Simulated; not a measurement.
Values are calculated unless marked as measured or tabulated.
Exchange energies: the exact (Fock) value of the Kohn-Sham orbitals and density-functional approximations, in hartree. Species: Al10+ [He] 2s1; Ir4+ [Xe] 4f14 5d5; Tl3+ [Xe] 4f14 5d10; P [Ne] 3s2 3p3; Md36+ [Kr] 4d10 4f14 5s2 5p3. Code: a radial shooting solver on a logarithmic mesh with Libxc functionals. Model: non-relativistic Kohn-Sham, exchange-only B88, spin-polarised, spherical densities, point nucleus. Every spin shell is full or empty, so the densities are truly spherical. Functionals are evaluated on that one density, not self-consistently.

functional     Al10+      Ir4+      Tl3+         P     Md36+
exact       -9.00101  -322.628  -351.454  -22.5888  -457.313
LDA          -7.8111   -310.25   -338.11   -20.767   -440.12
PW91         -8.9070   -322.91   -351.56   -22.567   -457.19
SOGGA        -8.4805   -316.84   -345.10   -21.786   -449.05
B86b         -8.9597   -322.78   -351.40   -22.616   -457.01
G96          -8.9873   -324.27   -353.05   -22.608   -459.23
EV93         -9.3772   -321.20   -349.62   -22.895   -455.12
APBE         -9.0181   -323.59   -352.25   -22.735   -458.08
SCAN         -8.9827   -322.94   -351.61   -22.656   -457.13
r2SCAN       -8.9778   -322.19   -350.80   -22.600   -456.05

Time and hardware: 5 timed runs behind this took 0.12 to 0.39 s of wall time each (median 0.33 s), on one thread (processor not recorded).
